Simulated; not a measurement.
Species: Cs V. Configuration: [Kr] 4d10 5s2 5p3 (the NIST ground configuration).

Calculated with a radial shooting solver on a logarithmic mesh with Libxc functionals: non-relativistic Kohn-Sham, RPBE, spin-polarised, spherical densities, point nucleus; open shells are filled with parallel spins first (spin-orbit coupling, left out, can overturn this in heavy ions); relativity is left out, which matters for an element this heavy.

Energy parts (eV):
part                      energy
total                 -205516.05
kinetic                205447.22
electron-nucleus      -485000.56
Hartree                 79078.64
exchange-correlation    -5041.35

Orbitals (lengths in bohr, moments of r in powers of bohr; r(90%) holds 90 % of the orbital's charge):
orbital  occ.  eigenvalue (eV)  r(90%)   <1/r>
1s up       1        -34278.06  0.0491   54.47
1s down     1        -34277.89  0.0491   54.47
2s up       1        -5272.037   0.182   12.53
2s down     1        -5271.961   0.182   12.53
2p up       3        -4970.075   0.163   12.55
2p down     3        -4969.929   0.163   12.55
3s up       1        -1128.964   0.458   4.605
3s down     1        -1128.824   0.458   4.605
3p up       3        -1000.607   0.454   4.533
3p down     3        -1000.442   0.454   4.533
3d up       5        -762.0237   0.428   4.407
3d down     5        -761.8665   0.428   4.408
4s up       1        -246.4086    1.04   1.912
4s down     1        -246.0933    1.04   1.912
4p up       3        -200.1385    1.09   1.815
4p down     3        -199.8006    1.09   1.816
4d up       5        -120.1593    1.25   1.594
4d down     5        -119.6789    1.24   1.599
5s up       1         -64.4229    2.41  0.7663
5s down     1         -61.1255    2.43  0.7721
5p up       3         -51.7907    2.67  0.6925
5p down     0         -48.4599    2.72  0.6897
4f up       0         -33.3747    2.25  0.9995
5d up       0         -32.6282    3.43  0.5454
4f down     0         -31.7172    2.17   1.037
5d down     0         -29.8995    3.56  0.5224
6s up       0         -26.4869    4.79  0.3765
6p up       0         -22.3339    5.29  0.3420

The highest occupied level is 5p up at -51.791 eV. For comparison, the ionisation energy in NIST's Atomic Spectra Database is 56 eV (theoretical). In exact Kohn-Sham theory the highest level is minus the ionisation energy, but local and semilocal functionals leave it too shallow, through self-interaction and a potential that decays too fast; potentials with the right tail come closer. Summed over all electrons, <r^2> = 32.97 bohr^2, which gives a Langevin (diamagnetic) susceptibility term of -26.1 x 10^-6 cm^3/mol. The electron density at the nucleus is 1.177e+05 e/bohr^3. The spin density at the nucleus is -1.228 e/bohr^3 (1s -0.331, 2s 0.065, 3s 0.041, 4s 0.223, 5s -1.226). The density falls to 0.001 e/bohr^3 at r = 3.45 bohr. Spin moment in Bohr magnetons: 3. Virial ratio -V/T = 2.00034.

Time and hardware: the run behind this took 0.19 s on one thread (processor not recorded).
